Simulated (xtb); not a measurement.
xtb input (GFN2-xTB):

```bash
xtb mol.xyz --gfn 2 --sp --chrg 1 --uhf 0
```
mol.xyz:
```
3

Y      0.49225411    -0.23530541    -0.28512371
Cl    -0.65135885     1.69621407    -0.99974866
Cl    -0.47792998    -1.15639578     1.65385600
```

Output:

```
           -------------------------------------------------
          |                Calculation Setup                |
           -------------------------------------------------

           -------------------------------------------------
          |                 G F N 2 - x T B                 |
           -------------------------------------------------

        Reference                      10.1021/acs.jctc.8b01176
      * Hamiltonian:
        H0-scaling (s, p, d)           1.850000    2.230000    2.230000
        zeta-weighting                 0.500000
      * Dispersion:
        s8                             2.700000
        a1                             0.520000
        a2                             5.000000
        s9                             5.000000
      * Repulsion:
        kExp                           1.500000    1.000000
        rExp                           1.000000
      * Coulomb:
        alpha                          2.000000
        third order                    shell-resolved
        anisotropic                    true
        a3                             3.000000
        a5                             4.000000
        cn-shift                       1.200000
        cn-exp                         4.000000
        max-rad                        5.000000

          ...................................................
          :                      SETUP                      :
          :.................................................:
          :  # basis functions                  30          :
          :  # atomic orbitals                  27          :
          :  # shells                            9          :
          :  # electrons                        16          :
          :  max. iterations                   250          :
          :  Hamiltonian                  GFN2-xTB          :
          :  restarted?                      false          :
          :  GBSA solvation                  false          :
          :  PC potential                    false          :
          :  electronic temp.          300.0000000     K    :
          :  accuracy                    1.0000000          :
          :  -> integral cutoff          0.2500000E+02      :
          :  -> integral neglect         0.1000000E-07      :
          :  -> SCF convergence          0.1000000E-05 Eh   :
          :  -> wf. convergence          0.1000000E-03 e    :
          :  Broyden damping             0.4000000          :
          :  net charge                          1          :
          :  unpaired electrons                  0          :
          ...................................................

 iter      E             dE          RMSdq      gap      omega  full diag
   1     13.8616377  0.138616E+02  0.732E+01    4.90       0.0  T
   2     -8.0684507 -0.219301E+02  0.376E+01   19.37       1.0  T
   3     -8.4492833 -0.380833E+00  0.260E+01   14.69       1.0  T
   4     -8.5247630 -0.754797E-01  0.247E+01   14.27       1.0  T
   5     -8.7468043 -0.222041E+00  0.222E+01   12.93       1.0  T
   6     14.7824597  0.235293E+02  0.744E+01    6.43       1.0  T
[...]
        11                         -0.6072888             -16.5252
        12                         -0.6071898             -16.5225
        13                         -0.5994484             -16.3118
       ...                                ...                  ...
        27                          0.3802468              10.3470
      -------------------------------------------------------------
                  HL-Gap            0.0392246 Eh            1.0674 eV
             Fermi-level           -0.6323686 Eh          -17.2076 eV

 SCC (total)                   0 d,  0 h,  0 min,  0.020 sec
 SCC setup                      ...        0 min,  0.000 sec (  0.869%)
 Dispersion                     ...        0 min,  0.000 sec (  0.274%)
 classical contributions        ...        0 min,  0.000 sec (  0.155%)
 integral evaluation            ...        0 min,  0.001 sec (  5.600%)
 iterations                     ...        0 min,  0.017 sec ( 84.749%)
 molecular gradient             ...        0 min,  0.001 sec (  7.049%)
 printout                       ...        0 min,  0.000 sec (  1.186%)

         :::::::::::::::::::::::::::::::::::::::::::::::::::::
         ::                     SUMMARY                     ::
         :::::::::::::::::::::::::::::::::::::::::::::::::::::
         :: total energy              -9.938252246570 Eh    ::
         :: gradient norm              0.030468934855 Eh/a0 ::
         :: HOMO-LUMO gap              1.067356165985 eV    ::
         ::.................................................::
         :: SCC energy                -9.944947973825 Eh    ::
         :: -> isotropic ES            0.115232917029 Eh    ::
         :: -> anisotropic ES         -0.001186690656 Eh    ::
         :: -> anisotropic XC          0.002050553470 Eh    ::
         :: -> dispersion             -0.002413950247 Eh    ::
         :: repulsion energy           0.006695727254 Eh    ::
         :: add. restraining           0.000000000000 Eh    ::
         :: total charge               1.000000000446 e     ::
         :::::::::::::::::::::::::::::::::::::::::::::::::::::

           -------------------------------------------------
          |                Property Printout                |
           -------------------------------------------------

    * Orbital Energies and Occupations

         #    Occupation            Energy/Eh            Energy/eV
      -------------------------------------------------------------
         1        2.0000           -1.2972860             -35.3009
         2        2.0000           -1.2936512             -35.2020
         3        2.0000           -0.8300024             -22.5855
         4        2.0000           -0.6696200             -18.2213
         5        2.0000           -0.6633374             -18.0503
         6        2.0000           -0.6623847             -18.0244
         7        2.0000           -0.6534283             -17.7807
         8        2.0000           -0.6520764             -17.7439 (HOMO)
         9                         -0.6128517             -16.6765 (LUMO)
        10                         -0.6083673             -16.5545
        11                         -0.6072888             -16.5252
        12                         -0.6071898             -16.5225
        13                         -0.5994484             -16.3118
        14                         -0.5338326             -14.5263
        15                         -0.2614883              -7.1155
        16                         -0.2052961              -5.5864
        17                         -0.2042252              -5.5573
Note: The following floating-point exceptions are signalling: IEEE_UNDERFLOW_FLAG IEEE_DENORMAL
normal termination of xtb
        18                         -0.2035851              -5.5398
        19                         -0.2032429              -5.5305
       ...                                ...                  ...
        27                          0.3802468              10.3470
      -------------------------------------------------------------
                  HL-Gap            0.0392246 Eh            1.0674 eV
             Fermi-level           -0.6323686 Eh          -17.2076 eV

     #   Z          covCN         q      C6AA      α(0)
     1  39 Y        1.443     0.672  1014.516   113.707
     2  17 Cl       0.721     0.164    94.128    14.840
     3  17 Cl       0.721     0.164    94.128    14.840

 Mol. C6AA /au·bohr⁶  :       2438.282231
 Mol. C8AA /au·bohr⁸  :     302546.572549
 Mol. α(0) /au        :        143.386681

Wiberg/Mayer (AO) data.
largest (>0.10) Wiberg bond orders for each atom

 ---------------------------------------------------------------------------
     #   Z sym  total        # sym  WBO       # sym  WBO       # sym  WBO
 ---------------------------------------------------------------------------
     1  39 Y    2.438 --     2 Cl   1.219     3 Cl   1.219
     2  17 Cl   1.649 --     1 Y    1.219     3 Cl   0.430
     3  17 Cl   1.649 --     1 Y    1.219     2 Cl   0.430
 ---------------------------------------------------------------------------

Topologies differ in total number of bonds
Writing topology from bond orders to xtbtopo.mol

molecular dipole:
                 x           y           z       tot (Debye)
 q only:        0.274      -0.131      -0.159
   full:        0.568      -0.272      -0.329       1.806
molecular quadrupole (traceless):
                xx          xy          yy          xz          yz          zz
 q only:       -1.531      -0.902       0.930      -0.627      -2.932       0.601
  q+dip:       -1.458      -1.376       0.884      -1.124      -3.228       0.574
   full:       -0.560      -0.440       0.340      -0.342      -1.165       0.220

           -------------------------------------------------
          | TOTAL ENERGY               -9.938252246570 Eh   |
          | GRADIENT NORM               0.030468934855 Eh/α |
          | HOMO-LUMO GAP               1.067356165985 eV   |
           -------------------------------------------------

------------------------------------------------------------------------
------------------------------------------------------------------------
 total:
 SCF:
```
